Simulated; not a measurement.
C2H9BSi2, relaxed with RKS PBE-D4/def2-SVP in the Gaussian-basis code of the program from a rough embedded geometry. The force threshold is 0.03 eV/Å; the program also tests the step.

Total charge 0; spin multiplicity 1. The bonds changed during the relaxation, so this is another structure than the one it started from.

Start:

```xyz
14

B    -0.359    0.746    1.980
Si    0.201   -0.144    0.402
C     1.916    0.103   -0.217
C    -0.894   -1.232   -0.520
Si   -1.291    0.338   -1.277
H    -1.348    1.424    2.038
H     0.218    0.578    3.034
H     2.110   -0.460   -1.124
H     2.704   -0.145    0.587
H     2.094    1.194   -0.491
H    -1.718   -1.720    0.128
H    -0.351   -1.987   -1.169
H    -2.601    0.852   -0.789
H    -0.680    0.453   -2.582
```

Question: How much energy does the relaxation release, and in how many steps? (An estimate is asked.)

Answer: the program gave: 180.30 kJ/mol, in 26 steps, 2 of them rejected.

Question: Which bonds change most? (An estimate is asked.)

Answer: the program gave: B1–Si5 from 3.413 to 2.149 Å; C4–Si5 from 1.787 to 1.946 Å; Si2–Si5 from 2.298 to 2.442 Å; Si2–C4 from 1.799 to 1.891 Å.

Question: Give the relaxed structure. (An estimate is asked.)

Answer: Computed: 
```xyz
14

B    -0.657    1.058    1.346
Si    0.474   -0.386    0.695
C     2.170   -0.170   -0.111
C    -0.714   -1.318   -0.444
Si   -1.412    0.493   -0.584
H    -1.676    0.721    1.939
H    -0.139    2.114    1.658
H     2.043    0.087   -1.185
H     2.744   -1.120   -0.065
H     2.759    0.628    0.383
H    -1.460   -1.950    0.077
H    -0.319   -1.829   -1.341
H    -2.910    0.533   -0.523
H    -0.904    1.138   -1.846
```
